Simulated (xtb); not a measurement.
C$_{3}$H$_{8}$Si, charge +1, doublet, geometry from GFN2-xTB (a state made from the parent by changing its charge; the spin is typed, not shown lowest); GFN2-xTB (xtb 6.7.1).

A correct input:

xtb was given this input:
```
$ xtb mol.xyz --gfn 2 --chrg 1 --uhf 1 --json

# file mol.xyz
12

C      1.05833802     0.47727651     0.97110393
C      0.96501957    -0.69868733     0.01191923
Si    -0.84211903    -0.37976868    -0.77270691
C     -0.31879072     0.99011582     0.58104385
H      1.86318259     1.16764572     0.73806192
H      1.13584709     0.18482051     2.01377110
H      1.68976193    -0.65965217    -0.79669617
H      0.94572194    -1.66504962     0.50831183
H     -1.87958013    -1.31092150    -0.34989867
H     -0.85038746     0.07979365    -2.15504985
H     -0.29912040     1.95664619     0.08499323
H     -1.04316039     0.95124873     1.39000123
```

It converges to -11.72027 Eh.

Edit:
```diff
-$ xtb mol.xyz --gfn 2 --chrg 1 --uhf 1 --json
+$ xtb mol.xyz --gfn 2 --chrg 2 --uhf 1 --json
```

Question: What does the program do after this edit?

Answer: The charge was typed as 2. The run ends without an error, but with the wrong result: -11.03018 Eh against -11.72027 Eh for the correct input (433.0 kcal/mol). Signs: gap 0.37 eV in place of 3.81 eV; gradient norm 0.091 Eh/bohr in place of 0.000 Eh/bohr.

Edit:
```diff
-H     -0.85038746     0.07979365    -2.15504985
+H    -0.85038746    0.07979365
```

Question: Predict the outcome of the edited job.

Answer: The z coordinate of atom 10 was lost. The program stops before any SCF cycle: `-1- Error: Could not parse coordinates from xyz file`.

Edit:
```diff
 # file mol.xyz
-12
+13
+H    -0.85038746    0.07979365   -2.15504985
```

Question: What does the program do after this edit?

Answer: The line of atom 10 was pasted twice. The program stops before any SCF cycle: `-1- Found *very* short distance of  0.000E+00 for H10-H11`.

Edit:
```diff
-H     -0.85038746     0.07979365    -2.15504985
+Hh    -0.85038746    0.07979365   -2.15504985
```

Question: What does the program do after this edit?

Answer: The element symbol of atom 10 was typed as Hh. The program stops before any SCF cycle: `-1- Error: Cannot map symbol to atomic number`.
